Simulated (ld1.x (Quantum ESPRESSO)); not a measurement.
# Configuration tests for americium (TM)

americium (Am), norm-conserving Troullier–Martins (Kleinman–Bylander form), made with ld1.x (Quantum ESPRESSO) 7.5 (LDA (PZ), scalar-relativistic). Core [Rn] 5f6, reference 6d1 7s2 7p0. Waves: 7p (bound, empty): rc 3.55 bohr; 6d (bound): rc 3.65 bohr; 7s (bound): rc 3.10 bohr. Local part: the s channel. Core correction: a·sin(br)/r model core, default radius (core density twice the valence density).

Energies are relative to the spin-unpolarised reference configuration 6d1 7s2 7p0; without spin polarisation the order of configurations can differ from experiment.

Problem. Give the all-electron excitation energy and the error of the potential for: 6d1 7s1 7p0; 6d1 7s0 7p0; 6d1 7s1.5 7p0; 6d0 7s2 7p0; 6d0 7s2 7p1; 6d1 7s0 7p1; 6d2 7s0 7p0.

Solution.

```csv
valence configuration,charge,ΔE all-electron (eV),error AE − PS (meV)
6d1 7s1 7p0,+1,7.273,-20
6d1 7s0 7p0,+2,20.227,-129
6d1 7s1.5 7p0,+0.5,2.960,-4.5
6d0 7s2 7p0,+1,5.486,-72
6d0 7s2 7p1,0,1.532,-61
6d1 7s0 7p1,+1,11.766,-48
6d2 7s0 7p0,+1,9.293,-30
```

Levels in the configuration 6d1 7s1.5 7p0:

```csv
level,all-electron (eV),pseudo (eV)
6d,-5.078,-5.098
7s,-7.249,-7.262
```

Timing: the run behind this took 3.5 s of wall time on one thread (processor not recorded).
